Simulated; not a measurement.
A set of 12 reactions (substitution), with CCSD(T)/CBS values in kJ/mol:

```tsv
reaction	ΔE
`C=CC(O)=S` + `N[SiH3]` → `OC(=S)N[SiH3]` + `C=C`	-28.7
`CC(=N)[SeH]` + `OBS` → `CC(=N)SBO` + H₂Se	5.2
`C=C[CH2][Al]([Cl])[Cl]` + `C=CCN[SiH3]` → `C=CCN([SiH3])C=C` + `[CH3][Al]([Cl])[Cl]`	-9.5
`C=C(C)CCC` + `[BH2][AlH][OH]` → `[BH2][AlH][O]C` + `C=CCCC`	76.8
`[AlH2][CH2][GeH3]` + H–F → `F[CH2][AlH2]` + GeH₄	123.2
`BOCCO` + `O[SiH3]` → `BOCO[SiH3]` + CH₃OH	35.7
`CC(C)(C)CS` + `[OH][Al]([OH])[SiH3]` → `C[O][Al]([OH])[SiH3]` + `CC(C)CS`	70.3
`C[SiH](C)C#N` + `OB(Br)Br` → `COB(Br)Br` + `C[SiH2]C#N`	98.6
`C=C[SiH](C)S` + `C[SiH2]O` → `CO[SiH2]C` + `C=C[SiH2]S`	104.1
`C[SiH2]OCO` + H₂Se → `C[SeH]` + `OCO[SiH3]`	63.9
`O/C=C\Cl` + HI → `O/C=C\I` + HCl	-22.4
`FC(F)(F)CI` + `OBCl` → `FC(F)(F)COBCl` + HI	47.9
```

Calculated with an electronic-structure code (gas phase, PBE0-D4/def2-TZVP geometries, no zero-point term in ΔE). CBS: MP2 limit from def2 TZ/QZ plus the TZ coupled-cluster correction, frozen cores. This one scheme is used for every species. Double bonds are as drawn, so ΔE can hold a change between cis and trans. Functionals use def2-TZVPP. B3LYP here is the variant with VWN-RPA as its local correlation; programs differ in this. def2 core potentials past Kr. For Br, Ge, I, Se outer-core shells are correlated without core-valence functions, which leaves a few kJ/mol of doubt a bond. Scalar relativity is left out up to krypton. One conformer a species, not always the lowest.

(1) Give the mean, mean absolute and largest difference (level minus CCSD(T)/CBS, kJ/mol) for: PBE-D4, PBE0-D4, ωB97X-V, PBE, r2SCAN, PBE0, B3LYP, HF/def2-TZVPP, MP2/def2-TZVPP, SCS-MP2/def2-TZVPP, CCSD/def2-TZVPP, MP2/def2-QZVPP, SCS-MP2/def2-QZVPP, CCSD/CBS(def2). (Best estimate.)

The largest T1 diagnostic in the set is 0.018, for `C=CC(O)=S` (customary mark 0.02).

CCSD(T)/CBS is a level of theory with its own doubt, and the functionals carry their triple-zeta basis error, so these figures describe this set and don't rank the functionals.

Answers

(1) The program gave:
```json
{"level": "PBE-D4", "mean": "-4.0", "mean absolute": "5.2", "largest": "-19.2"}
{"level": "PBE0-D4", "mean": "-2.8", "mean absolute": "4.6", "largest": "-12.0"}
{"level": "ωB97X-V", "mean": "-5.8", "mean absolute": "7.4", "largest": "-22.5"}
{"level": "PBE", "mean": "-4.7", "mean absolute": "6.7", "largest": "-24.6"}
{"level": "r2SCAN", "mean": "-2.6", "mean absolute": "5.3", "largest": "-18.1"}
{"level": "PBE0", "mean": "-3.4", "mean absolute": "5.7", "largest": "-16.9"}
{"level": "B3LYP", "mean": "-8.4", "mean absolute": "10.9", "largest": "-32.9"}
{"level": "HF/def2-TZVPP", "mean": "-12.1", "mean absolute": "15.1", "largest": "-32.8"}
{"level": "MP2/def2-TZVPP", "mean": "2.7", "mean absolute": "3.7", "largest": "11.4"}
{"level": "SCS-MP2/def2-TZVPP", "mean": "-2.0", "mean absolute": "2.7", "largest": "-6.1"}
{"level": "CCSD/def2-TZVPP", "mean": "-3.0", "mean absolute": "4.3", "largest": "-10.9"}
{"level": "MP2/def2-QZVPP", "mean": "3.8", "mean absolute": "4.9", "largest": "13.2"}
{"level": "SCS-MP2/def2-QZVPP", "mean": "-0.9", "mean absolute": "1.6", "largest": "-5.2"}
{"level": "CCSD/CBS(def2)", "mean": "-1.0", "mean absolute": "1.6", "largest": "-3.2"}
```

Wall times of runs on species here (2 to 18 atoms): PBE-D4/def2-TZVPP single point (46 runs), 0.2 to 24 s each on 2 to 4 threads, plus one NVIDIA H100 GPU for 5 of the runs; PBE0-D4/def2-TZVPP single point (46 runs), 0.15 to 17 s each on 2 to 4 threads, plus one NVIDIA H100 GPU for 5 of the runs; CCSD(T)/def2-QZVPP single point (10 runs), 0.75 s to 4.8 min each on 2 to 4 threads, plus one NVIDIA H100 GPU for 2 of the runs; MP2/def2-QZVPP single point (36 runs), 4.2 to 59 s each on 2 to 4 threads, plus one NVIDIA H100 GPU for 6 of the runs; CCSD(T)/def2-TZVPP single point (46 runs), 0.25 s to 6.8 min each on 2 to 4 threads, plus one NVIDIA H100 GPU for 7 of the runs; PBE0-D4/def2-TZVP vibrational analysis (36 runs), 1.2 s to 6.3 min each on 2 to 4 threads. They ran on various AMD EPYC and Arm Neoverse processors (where recorded). Some hosts and some GPUs were shared with other jobs. The program was a development build.
